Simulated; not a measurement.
The numbers below are computed, except where a source is named.
The americium ion Am2+, [Rn] 5f7. Code: a radial shooting solver on a logarithmic mesh with Libxc functionals. Model: non-relativistic Kohn-Sham, PBE, spin-polarised, spherical densities, point nucleus. Every spin shell is full or empty, so the densities are truly spherical. Functionals are evaluated on that one density, not self-consistently. Rank these exchange functionals by their error against the exact value of the orbitals, and give that value: LDA, B88, PBEsol, revPBE, RPBE, PW91, OPTX, WC, B86b, r2SCAN, MS2.

Answer. Exact: -454.567 hartree. From best to worst, with 100 (|E| - |E exact|)/|E exact| (equal figures are ties): B86b -0.02, PW91 +0.04, B88 +0.06, r2SCAN -0.22, RPBE -0.23, revPBE -0.26, WC -0.58, MS2 -0.67, PBEsol -1.68, OPTX +2.09, LDA -3.52.

The calculation behind this took 0.47 s (wall time) on one thread (processor not recorded).
